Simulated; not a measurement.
The numbers below are computed, except where a source is named.
Species: neutral bohrium. Configuration: [Rn] 5f14 6d5 6f2 (not the ground configuration). Level of theory: Dirac Kohn-Sham, exchange-only LDA, spin-unpolarised, spherical densities, finite nucleus; open shells fill j = l - 1/2 first; Fermi nuclear charge, rms radius 5.97 fm (estimated from 0.836 A^(1/3) + 0.57 fm) (a radial shooting solver on a logarithmic mesh with Libxc functionals).

Spin-orbit splittings of the eigenvalues, e(l+1/2) - e(l-1/2), with zeta = 2 splitting/(2l+1) and mean radii in bohr:

\begin{tabular}{lrrrrr}
shell & occ. & splitting (eV) & zeta (eV) & <r> j=l-1/2 & <r> j=l+1/2 \\ \hline
2p & 6 & 8381 & 5588 & 0.03456 & 0.04706 \\
3p & 6 & 2005 & 1337 & 0.1075 & 0.1298 \\
3d & 10 & 362.2 & 144.9 & 0.1109 & 0.1171 \\
4p & 6 & 560.6 & 373.7 & 0.2447 & 0.2862 \\
4d & 10 & 94.81 & 37.92 & 0.2782 & 0.2896 \\
4f & 14 & 27.34 & 7.811 & 0.2697 & 0.2750 \\
5p & 6 & 155.0 & 103.3 & 0.5075 & 0.5920 \\
5d & 10 & 22.43 & 8.974 & 0.6345 & 0.6615 \\
5f & 14 & 4.087 & 1.168 & 0.8231 & 0.8457 \\
6p & 6 & 27.65 & 18.43 & 1.148 & 1.404 \\
6d & 5 & 1.836 & 0.7344 & 1.973 & 2.111 \\
6f & 2 & 0.001624 & 0.0004641 & 11.43 & 11.47 \\
\end{tabular}

The run behind this needed 0.21 s (wall time) on one thread of Arm Neoverse V2. The host was shared with other jobs.
